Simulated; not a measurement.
S3+, configuration [Ne] 3s2 3p1.

Calculated with a radial shooting solver on a logarithmic mesh with Libxc functionals: non-relativistic Kohn-Sham, PBEsol, spin-unpolarised, spherical densities, point nucleus.

Energy parts (hartree):
| part | energy |
|---|---|
| total | -394.77976 |
| kinetic | 394.27343 |
| electron-nucleus | -920.86699 |
| Hartree | 155.43021 |
| exchange-correlation | -23.61642 |

Orbitals (lengths in bohr, moments of r in powers of bohr; r(90%) holds 90 % of the orbital's charge):
[
 {"orbital": "1s", "occ.": "2", "eigenvalue (hartree)": "-89.54197", "<r^4>": "0.0004190", "r(90%)": "0.174", "<1/r>": "15.54"},
 {"orbital": "2s", "occ.": "2", "eigenvalue (hartree)": "-9.24553", "<r^4>": "0.1364", "r(90%)": "0.752", "<1/r>": "3.049"},
 {"orbital": "2p", "occ.": "6", "eigenvalue (hartree)": "-7.27929", "<r^4>": "0.1273", "r(90%)": "0.735", "<1/r>": "2.959"},
 {"orbital": "3s", "occ.": "2", "eigenvalue (hartree)": "-1.91135", "<r^4>": "10.97", "r(90%)": "2.26", "<1/r>": "0.9044"},
 {"orbital": "3p", "occ.": "1", "eigenvalue (hartree)": "-1.47872", "<r^4>": "16.50", "r(90%)": "2.50", "<1/r>": "0.8127"}
]

The highest occupied level is 3p at -40.238 eV. For comparison, the ionisation energy in NIST's Atomic Spectra Database is 47.22 eV (semi-empirical). In exact Kohn-Sham theory the highest level is minus the ionisation energy, but local and semilocal functionals leave it too shallow, through self-interaction and a potential that decays too fast; potentials with the right tail come closer. The density falls to 0.001 e/bohr^3 at r = 3.10 bohr.

Beside tabulated values, note that spin-unpolarised runs miss the spin-polarisation part of the exchange energy of open shells.

Time and hardware: the run behind this took 0.05 s of wall time on one thread (processor not recorded).
